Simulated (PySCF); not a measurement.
## Computed structure and properties of [Pr(mal)]2+

System: [Pr(mal)]2+ (singlet in the valence; each metal's 4f electrons, 2 of them, lie in its core potential, out of spins and levels); start: template (C2v). Method: PySCF 2.14.0, RKS PBE0, Pr lcecp-1-SVP with ECP48, O def2-SVP, C def2-SVP, H def2-SVP; non-relativistic Hamiltonian with scalar-relativistic core potentials where named; density fitting; no spin-orbit coupling.

Input of the relaxation:

```python
mol = gto.M(atom='''
Pr     0.00000     0.00000    -0.99153
O      1.40000    -0.00000     1.12177
O     -1.40000     0.00000     1.12177
C      1.24000    -0.00000     2.38177
C     -1.24000     0.00000     2.38177
C      0.00000     0.00000     3.04177
H      2.17000    -0.00000     2.98177
H     -2.17000     0.00000     2.98177
H      0.00000     0.00000     4.12177''',
    basis={'Pr': 'lcecp-1-SVP', 'O': 'def2-SVP', 'C': 'def2-SVP', 'H': 'def2-SVP'},
    ecp={'Pr': 'lcecp-1-SVP'},
    charge=2, spin=0)
mf = dft.RKS(mol, xc='PBE0')
mf.grids.atom_grid = (50, 194)  # f atoms: unpruned, at least (60, 302)
mf = mf.density_fit()  # fitting sets: Pr AutoAux, O def2-universal-JKFIT, C def2-universal-JKFIT, H def2-universal-JKFIT
mf.conv_tol = 1e-08; mf.max_cycle = 55
mf.kernel(dm0)  # dm0: converged density of the start geometry
# quasi-Newton relaxation in Cartesian coordinates to a largest gradient under 0.00045 Eh/bohr, steps kept in the point group
```

Run from Python with OMP_NUM_THREADS=2; the lines above give its settings. Where DIIS fails, smearing, a level shift and second-order steps follow.
It took 31 s on 2 threads of Arm Neoverse V2, with other jobs on the host, from the converged density of the start.

Course of the relaxation:

```json
{"step": "0", "energy above end (eV)": "1.7265", "largest force component within the symmetry (eV/Å)": "5.439"}
{"step": "1", "energy above end (eV)": "0.8995", "largest force component within the symmetry (eV/Å)": "4.805"}
{"step": "2", "energy above end (eV)": "0.0553", "largest force component within the symmetry (eV/Å)": "1.521"}
{"step": "3", "energy above end (eV)": "0.0120", "largest force component within the symmetry (eV/Å)": "0.668"}
{"step": "4", "energy above end (eV)": "0.0005", "largest force component within the symmetry (eV/Å)": "0.065"}
{"step": "5", "energy above end (eV)": "0.0001", "largest force component within the symmetry (eV/Å)": "0.022"}
{"step": "6", "energy above end (eV)": "0.0000", "largest force component within the symmetry (eV/Å)": "0.013"}
```

Relaxed geometry (C2v):

```xyz
9

Pr    0.0000    0.0000   -0.6309
O     1.3096    0.0000    1.0570
O    -1.3096    0.0000    1.0570
C     1.2188    0.0000    2.3538
C    -1.2188    0.0000    2.3538
C     0.0000    0.0000    3.0281
H     2.1739    0.0000    2.9017
H    -2.1739    0.0000    2.9017
H     0.0000    0.0000    4.1205
```

```json
{"contact": "Pr1–O2 (mal)", "Å": "2.136"}
```

On the finer grid (75, 302):

```yaml
HOMO: -16.66 eV
LUMO: -12.21 eV
Dipole_about_the_centre_of_mass: 1.28 D
Set_of_Mulliken_populations_of_Pr1_outside_the_core_potential: s 2.08, p 6.06, d 0.90, f 0.07
D3_BJ_dispersion_energy_not_in_the_energies: -0.200 eV
```

```csv
atom,Mulliken (e),Löwdin (e),spin (e)
Pr1,1.89,1.63,0.00
O2,-0.43,-0.17,0.00
O3,-0.43,-0.17,0.00
C4,0.32,0.26,0.00
C5,0.32,0.26,0.00
C6,-0.14,-0.08,0.00
H7,0.16,0.09,0.00
H8,0.16,0.09,0.00
H9,0.15,0.10,0.00
```

The 4f levels lie in the core potential and are missing. Their spin isn't counted.

On the grid (50, 194), as all that follows. Harmonic modes: a minimum; lowest 159 cm⁻¹ (negative: unstable), highest 3248 cm⁻¹, zero-point energy 1.571 eV.

Taking off one mal (charge -1, singlet; the rest: singlet) in vacuum, both parts rigid, costs 25.18 eV; the small basis without counterpoise inflates it. Most of it is the attraction of opposite charges; other ways to part are cheaper, and one spin state was tried for the rest.

Rigid scan of mal along the line from its metal:

```json
{"distance to the donors' midpoint (Å)": "1.39", "energy (eV)": "1.581"}
{"distance to the donors' midpoint (Å)": "1.49", "energy (eV)": "0.647"}
{"distance to the donors' midpoint (Å)": "1.59", "energy (eV)": "0.149"}
{"distance to the donors' midpoint (Å)": "1.69", "energy (eV)": "0.000"}
{"distance to the donors' midpoint (Å)": "1.79", "energy (eV)": "0.120"}
{"distance to the donors' midpoint (Å)": "1.89", "energy (eV)": "0.439"}
{"distance to the donors' midpoint (Å)": "2.09", "energy (eV)": "1.439"}
```

One start shape was tried, so this needn't be the lowest isomer.

An lcecp potential fixes the number of 4f electrons, so in runs with it no electron can move into or out of that shell.
